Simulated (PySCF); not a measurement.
Dipole moment (D) of eight compounds of closed-shell metals: PBE beside B3LYP, computed with PySCF for isolated molecules in the bases named; differences from unrounded values. The eight are the first of their class met in an unordered collection, after screening for sound electronic states; none was chosen by its value, except that the dipole had to exceed 0.05 D. Each molecule has one DFT geometry for both levels.

```
molecule                                                                                                                                          basis  B3LYP   PBE  difference
-------------------------------------------------------------------------------------------------------------------------------------------  ----------  -----  ----  ----------
Al(AsH2)2(H) (AlAs₂H₅), SMILES [AlH]([AsH2])[AsH2]                                                                                           def2-TZVPD   0.21  0.11       -0.10
Ga(F)(Me)(OH) (CH4FGaO), SMILES [CH3][Ga]([OH])[F]                                                                                            def2-TZVP   1.56  1.49       -0.06
Be(SMe)(OSiH3) (CH₆BeOSSi), SMILES C[S][Be][O][SiH3]                                                                                          def2-TZVP   1.40  1.40        0.00
Ga(H)(Cl)(OMe) (CH4ClGaO), SMILES C[O][GaH][Cl]                                                                                               def2-TZVP   2.59  2.47       -0.11
Br2GaH2N, SMILES [Br][Ga]([NH2])[Br]                                                                                                          def2-TZVP   2.44  2.46        0.02
Al(Cl)(OMe)(NH2) (CH5AlClNO), SMILES C[O][Al]([NH2])[Cl]                                                                                      def2-TZVP   1.35  1.41        0.05
Ga(H)(F)2(AsH3) (AsF₂GaH₄), SMILES [AsH3].[GaH]([F])[F] (of its parts, which are bonded in the computed structure), neutral, multiplicity 1   def2-TZVP   4.64  4.53       -0.11
Al(OH)3(PH3) (AlH6O3P), SMILES P.[OH][Al]([OH])[OH] (of its parts, which are bonded in the computed structure), neutral, multiplicity 1       def2-TZVP   2.68  2.64       -0.04
```

PBE lies below B3LYP in 5 and above it in 2 of the eight; the mean signed difference is -0.04 and the largest -0.11 D.
